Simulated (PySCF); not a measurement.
Donors bound to In(CH3)3. Isolated molecules, 0 K electronic values unless said otherwise. One relaxed conformer stands for each flexible species; it need not be the lowest. Strings in code marks are SMILES.

The four lowest singlet excitations (Tamm–Dancoff). Computed with PBE-D3(BJ)/def2-TZVP // B3LYP-D3(BJ)/def2-SVP in PySCF. Excitations are Tamm–Dancoff values on a coarser integration grid. The basis has no diffuse functions, so Rydberg states are missing or too high.

```tsv
state	energy (eV)	wavelength (nm)	oscillator strength
S1	5.09	244	0.003
S2	5.15	241	0.004
S3	5.28	235	0.067
S4	5.33	233	0.051
```

Task: Identify which member gives these states.
(A) [In(CH3)3(O(CH3)2)]
(B) [In(CH3)3(NCH)]
(C) [In(CH3)3(H2O)]
(D) [In(CH3)3(CO)]

Result: A, [In(CH3)3(O(CH3)2)]
